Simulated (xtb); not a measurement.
Intended: C₃H₁₀N (SMILES C[NH+](C)C), charge +1, singlet, geometry from GFN2-xTB, GFN2-xTB with ALPB(water) (xtb).

xtb was given this input:
```
$ xtb mol.xyz --gfn 2 --chrg 1 --uhf 0 --alpb water --json

# file mol.xyz
15

N    -0.00145735   -0.00078979    0.34907080
C    -0.00683148    1.40360564   -0.09889597
C     1.21940542   -0.69518278   -0.09852509
C    -1.21129590   -0.70773025   -0.10870151
H    -0.00247043    1.44135056   -1.18709760
H     0.87339726    1.92496286    0.27271406
H    -0.89547623    1.91583180    0.26530846
H     1.25459564   -0.71020410   -1.18671739
H     1.22922597   -1.72074149    0.26595109
H     2.10574056   -0.18427709    0.27308679
H    -1.23721663   -0.72306702   -1.19714967
H    -2.10593863   -0.20601809    0.25545409
H    -1.21357974   -1.73335144    0.25572399
H    -0.00574458   -0.00311317    1.37596602
```

What the program printed (banner, timings and long lists left out):

```
########################################################################
[ERROR] Program stopped due to fatal error
-2- reading geometry input 'mol.xyz' failed
-1- Error: Atom number missmatch in xyz file
 --> mol.xyz:1:1-2
  |
1 | 15
  | ^^ found 14 atoms in input
  |
########################################################################
```

Question: Why isn't this the intended calculation, and what should change?

Answer: The first line of the XYZ file counts one atom too many. The program stops before any SCF cycle: `-1- Error: Atom number missmatch in xyz file`. Mend: give the true count.
```diff
 # file mol.xyz
-15
+14
```
The mended run converges to -14.11425 Eh.
